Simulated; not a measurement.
Values are calculated unless marked as measured or tabulated.
Mc XI, configuration [Rn] 5f14 6d(3/2: 3, 5/2: 2) (not the ground configuration).

Level of theory: Dirac Kohn-Sham, relativistic LDA (MacDonald-Vosko exchange, VWN5 correlation), spin-unpolarised, spherical densities, finite nucleus; Fermi nuclear charge, rms radius 6.1 fm (estimated from 0.836 A^(1/3) + 0.57 fm) (a radial shooting solver on a logarithmic mesh with Libxc functionals).

Energy parts (eV):
total: -1381247.49
kinetic: 2021592.07
electron-nucleus: -3860298.57
Hartree: 472205.29
exchange-correlation: -14746.28

Orbitals (lengths in bohr, moments of r in powers of bohr):
orbital  occ.  eigenvalue (eV)       <r>      <r^2>   <1/r>  small-component weight
1s1/2       2        -204106.7  0.009385  0.0001296   197.9                2.19e-01
2s1/2       2        -42156.35   0.03843   0.001829   53.56                5.44e-02
2p1/2       2        -41188.87   0.02954   0.001159   54.59                5.52e-02
2p3/2       4        -28806.41   0.04340   0.002304   29.57                4.08e-02
3s1/2       2        -11490.22    0.1022    0.01216   18.62                1.92e-02
3p1/2       2        -10998.65   0.09413    0.01053   18.77                1.93e-02
3p3/2       4        -7984.536    0.1188    0.01648   12.10                1.50e-02
3d3/2       4        -7200.450    0.1010    0.01200   12.01                1.49e-02
3d5/2       6        -6699.388    0.1076    0.01349   11.07                1.41e-02
4s1/2       2        -3434.757    0.2193    0.05458   7.890                7.54e-03
4p1/2       2        -3188.543    0.2143    0.05259   7.848                7.49e-03
4p3/2       4        -2320.705    0.2591    0.07636   5.578                5.82e-03
4d3/2       4        -1935.169    0.2499    0.07196   5.418                5.59e-03
4d5/2       6        -1798.212    0.2615    0.07860   5.081                5.26e-03
4f5/2       6        -1290.267    0.2402    0.06651   4.877                4.91e-03
4f7/2       8        -1249.400    0.2457    0.06939   4.752                4.78e-03
5s1/2       2        -1025.232    0.4312     0.2083   3.658                2.92e-03
5p1/2       2        -912.5680    0.4364     0.2144   3.568                2.82e-03
5p3/2       4        -657.4279    0.5229     0.3070   2.685                2.13e-03
5d3/2       4        -492.5839    0.5485     0.3407   2.490                1.89e-03
5d5/2       6        -456.8239    0.5734     0.3721   2.350                1.76e-03
6s1/2       2        -315.5344    0.8583     0.8186   1.667                9.29e-04
6p1/2       2        -272.4227    0.9023     0.9069   1.570                8.42e-04
5f5/2       6        -259.2285    0.6443     0.4789   2.012                1.34e-03
5f7/2       8        -251.1582    0.6586     0.5003   1.961                1.29e-03
6p3/2       4        -211.8425     1.089      1.316   1.220                6.01e-04
6d3/2       3        -156.9432     1.249      1.739   1.044                4.57e-04
6d5/2       2        -150.0717     1.302      1.887  0.9946                4.24e-04

The highest occupied level is 6d5/2 at -150.07 eV. The electron density at the nucleus is 4.498e+07 e/bohr^3.

The calculation behind this took 0.18 s on one thread (processor not recorded).
